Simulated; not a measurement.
Reactions of CH$_{7}$AlBFGe (`[CH3][AlH][B](F)[GeH3]`).

Calculated with an electronic-structure code (gas phase, PBE0-D4/def2-TZVP geometries, no zero-point term in ΔE). CBS: MP2 limit from def2 TZ/QZ plus the TZ coupled-cluster correction, frozen cores. This one scheme is used for every species. Functionals use def2-TZVPP. Elements past krypton have def2 core potentials. For Ga, Ge, Sn outer-core shells are correlated without core-valence functions, which leaves a few kJ/mol of doubt a bond. Scalar relativity is left out up to krypton. One conformer a species, not always the lowest.

| reaction | MP2/CBS(def2) (kcal/mol) | PBE0-D4 (kcal/mol) | CCSD(T)/CBS(def2) (kcal/mol) |
| --- | --- | --- | --- |
| `[CH3][AlH][B](F)[GeH3]` + `O[CH2][GaH2]` → `[CH3][AlH][CH2][GaH2]` + `O[B](F)[GeH3]` | -85.9 | -80.0 | -81.7 |
| `[CH3][AlH][B](F)[GeH3]` + `CBS` → `[CH3][AlH][BH]S` + `C[B](F)[GeH3]` | -6.9 | -7.0 | -6.6 |
| `[CH3][AlH][B](F)[GeH3]` + `COCO` → `CO[CH2][AlH][CH3]` + `O[B](F)[GeH3]` | -55.0 | -50.8 | -51.9 |
| `[CH3][AlH][B](F)[GeH3]` + `CBO` → `[CH3][AlH][BH]O` + `C[B](F)[GeH3]` | 0.0 | 0.1 | 0.2 |
| `[CH3][AlH][B](F)[GeH3]` + `C#CO` → `C#[C][AlH][CH3]` + `O[B](F)[GeH3]` | -90.1 | -80.7 | -86.7 |
| `[CH3][AlH][B](F)[GeH3]` + `[OH][SnH3]` → `[CH3][AlH][SnH3]` + `O[B](F)[GeH3]` | -55.2 | -55.8 | -53.6 |
| `[CH3][AlH][B](F)[GeH3]` + `C#COCC` → `C[B](F)[GeH3]` + `C#CO[CH2][AlH][CH3]` | -26.2 | -24.8 | -24.0 |

Largest T1 diagnostic: 0.014, for `[CH3][AlH][BH]S`.

Wall times of runs on species here (5 to 14 atoms): PBE0-D4/def2-TZVPP single point (17 runs), 0.45 to 4.8 s each on 2 to 4 threads; PBE0-D4/def2-TZVP vibrational analysis (13 runs), 10 s to 3.9 min each on 2 to 4 threads, plus one NVIDIA H100 GPU for one of the runs. They ran on various AMD EPYC, Arm Neoverse and Intel Xeon processors (where recorded). Some hosts and some GPUs were shared, and the program was a development build.
